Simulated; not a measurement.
A set of 12 reactions (hydrogenolysis), with CCSD(T)/CBS values in kJ/mol:

| reaction | ΔE |
| --- | --- |
| `O=C(O)[SeH]` + H₂ → `O=CO` + H₂Se | -44.7 |
| `C=[C](F)[GaH2]` + H₂ → `C=CF` + `[GaH3]` | -15.1 |
| `C=C1C=C1OC` + H₂ → `C=C1C=C1` + CH₃OH | -61.3 |
| `[CH3][GeH2][C]1=CC1` + H₂ → `C1=CC1` + `[CH3][GeH3]` | -8.7 |
| `F[SiH]([SiH3])C[SiH3]` + H₂ → `C[SiH](F)[SiH3]` + SiH₄ | -15.4 |
| `SB[O][AlH][Cl]` + H₂ → `[AlH2][Cl]` + `OBS` | 129.2 |
| `FC[SiH2]CI` + H₂ → `C[SiH2]CF` + HI | -59.7 |
| `CCC(Cl)Cl` + H₂ → `ClCCl` + `CC` | -38.6 |
| `C[SiH2]BN` + H₂ → `C[SiH3]` + `BN` | -40.1 |
| `F[SiH](Cl)I` + H₂ → `F[SiH2]Cl` + HI | 64.8 |
| `C[SiH2][CH2][AlH2]` + H₂ → `[AlH3]` + `C[SiH2]C` | -4.2 |
| `OC(S)O[SiH3]` + H₂ → `[SiH3]OCS` + H₂O | -71.0 |

Program: an electronic-structure code. Geometries: PBE0-D4/def2-TZVP. ΔE: electronic, gas phase. CBS: MP2 limit from def2 TZ/QZ plus the TZ coupled-cluster correction, frozen cores. This one scheme is used for every species. DFT in def2-TZVPP. B3LYP here is the variant with VWN-RPA as its local correlation; programs differ in this. Elements past krypton have def2 core potentials. For Ga, Ge, I, Se outer-core shells are correlated without core-valence functions, which leaves a few kJ/mol of doubt a bond. Scalar relativity is left out up to krypton. One conformer a species, not always the lowest.

**Question.** Give the mean, mean absolute and largest difference (level minus CCSD(T)/CBS, kJ/mol) for: PBE-D4, r2SCAN-D4, PBE0-D4, B3LYP-D4, PBE, r2SCAN, B3LYP, HF/def2-TZVPP, MP2/def2-TZVPP, SCS-MP2/def2-TZVPP, HF/def2-QZVPP, MP2/def2-QZVPP, HF/CBS(def2), MP2/CBS(def2). (An estimate is asked.)

**Answer.** The program gave:
```json
{"level": "PBE-D4", "mean": "4.1", "mean absolute": "6.9", "largest": "21.0"}
{"level": "r2SCAN-D4", "mean": "3.3", "mean absolute": "5.8", "largest": "17.9"}
{"level": "PBE0-D4", "mean": "-1.0", "mean absolute": "5.4", "largest": "11.6"}
{"level": "B3LYP-D4", "mean": "-1.0", "mean absolute": "5.2", "largest": "12.3"}
{"level": "PBE", "mean": "-2.7", "mean absolute": "8.6", "largest": "-15.2"}
{"level": "r2SCAN", "mean": "1.5", "mean absolute": "5.8", "largest": "15.8"}
{"level": "B3LYP", "mean": "-12.0", "mean absolute": "12.4", "largest": "-22.6"}
{"level": "HF/def2-TZVPP", "mean": "-26.4", "mean absolute": "26.4", "largest": "-34.3"}
{"level": "MP2/def2-TZVPP", "mean": "4.3", "mean absolute": "4.7", "largest": "10.7"}
{"level": "SCS-MP2/def2-TZVPP", "mean": "-2.1", "mean absolute": "3.7", "largest": "-8.1"}
{"level": "HF/def2-QZVPP", "mean": "-26.6", "mean absolute": "26.6", "largest": "-34.7"}
{"level": "MP2/def2-QZVPP", "mean": "5.6", "mean absolute": "5.8", "largest": "9.7"}
{"level": "HF/CBS(def2)", "mean": "-26.6", "mean absolute": "26.6", "largest": "-34.7"}
{"level": "MP2/CBS(def2)", "mean": "6.6", "mean absolute": "6.7", "largest": "14.4"}
```

The largest T1 diagnostic in the set is 0.016, for `O=CO` (customary mark 0.02).

CCSD(T)/CBS is a level of theory with its own doubt, and the functionals carry their triple-zeta basis error, so these figures describe this set and don't rank the functionals.

Wall times of runs on species here (2 to 14 atoms): PBE0-D4/def2-TZVPP single point (36 runs), 0.05 to 8.5 s each on 2 to 4 threads, plus one NVIDIA H100 GPU for 2 of the runs; B3LYP-D4/def2-TZVPP single point (36 runs), 0.1 to 11 s each on 2 to 4 threads, plus one NVIDIA H100 GPU for 2 of the runs; r2SCAN-D4/def2-TZVPP single point (36 runs), 0.2 to 11 s each on 2 to 4 threads, plus one NVIDIA H100 GPU for 2 of the runs; PBE0-D4/def2-TZVP relaxation (36 runs), 0.15 to 79 s each on 2 to 4 threads, plus one NVIDIA H100 GPU for 3 of the runs; CCSD(T)/def2-QZVPP single point (14 runs), 0.15 s to 8 min each on 2 to 4 threads, plus one NVIDIA H100 GPU for one of the runs; PBE0-D4/def2-TZVP vibrational analysis (31 runs), 0.15 s to 3.2 min each on 2 to 4 threads. They ran on various AMD EPYC, Arm Neoverse and Intel Xeon processors (where recorded). Some hosts and some GPUs were shared with other jobs. The program was a development build.
